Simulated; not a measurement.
Two members of one family (AlCl3 adduct), computed with an electronic-structure code in the gas phase. Binding counts from free atoms in the multiplicity of their measured ground term, without zero-point energy. A dash marks a value that wasn't run or was left out as unsound. The structures are stationary points that may keep the symmetry of their start. Remarks come from the PBE and PBE0 runs and from stability tests at other levels; not every state was tested. HOMO above LUMO (over both spins in singlets and doublets, within one spin in higher multiplets; at PBE or PBE0), or a gap under 0.15 eV within one spin, warns that the state may not be the lowest or that an electron is smeared out.

First: Al(PMe2H)Cl3 (singlet, charge 0, PBE-D4/def2-SVP geometry).

```csv
atom,x (Å),y (Å),z (Å)
Al1,-2.028,0.347,0.712
P2,0.363,0.300,0.325
C3,1.035,-1.397,0.489
C4,0.772,0.896,-1.358
H5,1.197,1.084,1.180
H6,0.855,-1.742,1.526
H7,2.114,-1.450,0.250
H8,0.457,-2.048,-0.196
H9,0.194,0.281,-2.076
H10,0.423,1.944,-1.446
H11,1.854,0.832,-1.579
Cl12,-2.490,-1.025,-0.879
Cl13,-2.525,2.391,0.359
Cl14,-2.222,-0.414,2.693
```

```csv
level,HOMO (eV),LUMO (eV),gap (eV),vertical IE (eV),binding per atom (eV)
PBE-D4/def2-SVP,-6.80,-0.89,5.91,–,3.70
PBE-D4/def2-TZVP,-7.03,-1.21,5.83,9.49,3.69
B3LYP-D4/def2-TZVP,-8.08,-0.56,7.52,–,3.63
PBE0-D4/def2-SVP,-8.24,-0.06,8.18,–,3.67
PBE0-D4/def2-TZVP,-8.31,-0.35,7.95,10.00,3.66
```

Remarks: gap within one spin near zero at PBE or PBE0 (+1 doublet).

Second: Al(py)Cl3 (singlet, charge 0, PBE-D4/def2-SVP geometry).

```xyz
15

Al    2.2218   -0.0739   -1.2472
N     0.4860    0.0306   -0.2341
C    -0.5259    0.8054   -0.6894
C    -1.7734    0.8261   -0.0614
C    -1.9751    0.0253    1.0731
C    -0.9174   -0.7654    1.5457
C     0.3034   -0.7350    0.8666
H    -0.2903    1.4186   -1.5735
H    -2.5705    1.4673   -0.4604
H    -2.9477    0.0215    1.5876
H    -1.0282   -1.4004    2.4345
H     1.1814   -1.3140    1.1929
Cl    2.3141    1.8519   -2.1772
Cl    1.8957   -1.7077   -2.5778
Cl    3.6261   -0.4504    0.3206
```

Problem. Estimate how these quantities change from the first to the second (second minus first).

Solution. 
```csv
level,Δ HOMO (eV),Δ LUMO (eV),Δ gap (eV),Δ vertical IE (eV),Δ binding per atom (eV)
PBE-D4/def2-SVP,0.19,-2.57,-2.77,–,1.11
PBE-D4/def2-TZVP,0.18,-2.32,-2.50,-0.02,1.06
B3LYP-D4/def2-TZVP,0.14,-2.27,-2.40,–,0.95
PBE0-D4/def2-SVP,0.17,-2.57,-2.74,–,1.05
PBE0-D4/def2-TZVP,0.05,-2.29,-2.35,0.09,1.00
```

Remarks: gap within one spin near zero at PBE or PBE0 (+1 doublet).

Cost: 19 timed runs behind this (inputs of 14 to 15 atoms) took 1.9 s to 2.2 min of wall time each (median 9 s), on 2 to 4 threads of AMD EPYC 7R13 or Intel Xeon at 2.7 GHz, plus one NVIDIA H100 GPU for 7 of the runs. For example: PBE-D4/def2-SVP single point (2 runs), 1.9 to 3.7 s each on 2 to 4 threads; B3LYP-D4/def2-TZVP single point (2 runs), 3.4 to 7 s each on 2 to 4 threads, plus one NVIDIA H100 GPU for one of the runs; PBE-D4/def2-TZVP single point (5 runs), 4.5 to 26 s each on 2 to 4 threads, plus one NVIDIA H100 GPU for 2 of the runs; PBE0-D4/def2-TZVP single point (6 runs), 3.7 s to 2.2 min each on 2 to 4 threads, plus one NVIDIA H100 GPU for 3 of the runs. This isn't a like-for-like benchmark. The hosts and some GPUs were shared, and the program was a development build.
